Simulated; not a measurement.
Task: Name a neutral molecule of B, C, O, Se and H with HOMO–LUMO gap (PBE/def2-TZVPP) between 2.05 and 2.35 eV and HOMO energy (PBE0/def2-TZVPP) between -6.70 and -6.40 eV (PBE0-D4/def2-TZVP geometry).

Result: `CBOC=[Se]` (2.21 eV, -6.57 eV). Other molecules can fit too; these were computed, each in one conformer that needn't be the lowest.

Wall-clock time of a run on this molecule: PBE0-D4/def2-TZVP relaxation, 34 s. It ran on 4 threads of Intel Xeon Platinum 8175M. Shared host; development build.
